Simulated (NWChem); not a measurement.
|  | SMILES | formula | geometry optimised at |
|---|---|---|---|
| A | [F][Zr]([F])([F])[I] | ZrIF3 | PBE0/def2-SVP |
| B | [SiH3][AsH2] | SiAsH5 | B3LYP/6-31G* (spherical d) |
| C | [F][Ti]([F])([F])[I] | TiIF3 | PBE0/def2-SVP |
| D | F[Si](F)(F)I | SiIF3 | PBE0/def2-SVP |

Question: Rank by lowest singlet excitation energy, lowest first, as NWChem gives it at B3LYP/def2-SVPD, TDA; def2 core potentials past Kr.

Answer: C (3.32 eV), A (4.65 eV), D (5.86 eV), B (6.21 eV)
